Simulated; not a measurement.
Reactions of C₂H₇ClSi₂, SMILES `C=C[SiH]([SiH3])Cl`.

Computed with an electronic-structure code on PBE0-D4/def2-TZVP structures; ΔE is electronic, products minus reactants. CBS: MP2 limit from def2 TZ/QZ plus the TZ coupled-cluster correction, frozen cores. This one scheme is used for every species. Each species was taken in one conformer, which may not be the lowest. Close contacts that the SMILES don't draw, and that count in the energies: H···Si 1.62 Å in `C[Si]1(Cl)C[SiH2]1`.

(1) Order these by ΔE at CCSD(T)/CBS, lowest first. (An estimate is asked.)
A. `C=C[SiH]([SiH3])Cl` + H–F → `F[SiH]([SiH3])Cl` + `C=C`
B. `C=C[SiH]([SiH3])Cl` → `C=C[SiH3]` + `[SiH]Cl`
C. `C=C[SiH]([SiH3])Cl` + `BN(C)C` → `CN(C)[SiH]([SiH3])Cl` + `BC=C`
D. `C=C[SiH]([SiH3])Cl` + CH₄ → `[SiH3][SiH2]Cl` + `C=CC`
E. `C=C[SiH]([SiH3])Cl` → `C=C[SiH2]Cl` + `[SiH2]`
F. `C=C[SiH]([SiH3])Cl` → `C[Si]1(Cl)C[SiH2]1`
G. `C=C[SiH]([SiH3])Cl` + `OCO` → `OCO[SiH3]` + `C=C[SiH2]Cl`
H. `C=C[SiH]([SiH3])Cl` + `F[SiH](Cl)Cl` → `C=C[Si](F)(Cl)Cl` + `[SiH3][SiH2]Cl`

Largest T1 diagnostic: 0.014, for `[SiH2]`.

Results:

(1) A (-124.8 kJ/mol), G (-74.0 kJ/mol), H (-5.6 kJ/mol), F (+9.4 kJ/mol), D (+45.0 kJ/mol), C (+78.6 kJ/mol), B (+202.8 kJ/mol), E (+235.9 kJ/mol).

Wall-clock times of runs on species here (2 to 16 atoms): PBE0-D4/def2-TZVP relaxation (19 runs), 0.76 s to 1.7 min each; PBE0-D4/def2-TZVP vibrational analysis (17 runs), 0.9 s to 9.1 min each. They ran on 2 to 8 threads of various AMD EPYC, Arm Neoverse and Intel Xeon processors (where recorded). Some hosts were shared with other jobs. The program was a development build.
